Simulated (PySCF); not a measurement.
H4Al, charge -1, singlet, geometry from GFN2-xTB (such geometries of metal compounds can be far from the true shape), atoms displaced at random by about 0.08 Å a coordinate.

The PySCF input:
```python
from pyscf import gto, scf

mol = gto.M(
    atom='''
Al   -0.02170833    0.02941534   -0.11160449
H     1.28725962   -0.11404098    1.10209506
H    -1.13681390    0.91175799    0.64575736
H    -0.57575249   -1.53452954   -0.44986547
H     0.59002805    0.75126100   -1.47995700
''',
    basis='def2-svp',
    charge=-1,
    verbose=4,
)

mf = scf.RHF(mol)
mf.kernel()
g = mf.nuc_grad_method()
grad = g.kernel()
```

**Question.** What HOMO-LUMO gap does PySCF with HF/def2-SVP, gradient give?

**Answer.** 13.94 eV

**Question.** Estimate the total energy that HF/def2-SVP, gradient returns for this input.

**Answer.** -244.153109 Ha

**Question.** What number of basis functions does HF/def2-SVP, gradient give?

**Answer.** 38

**Question.** What HOMO energy does HF/def2-SVP, gradient give?

**Answer.** -4.76 eV
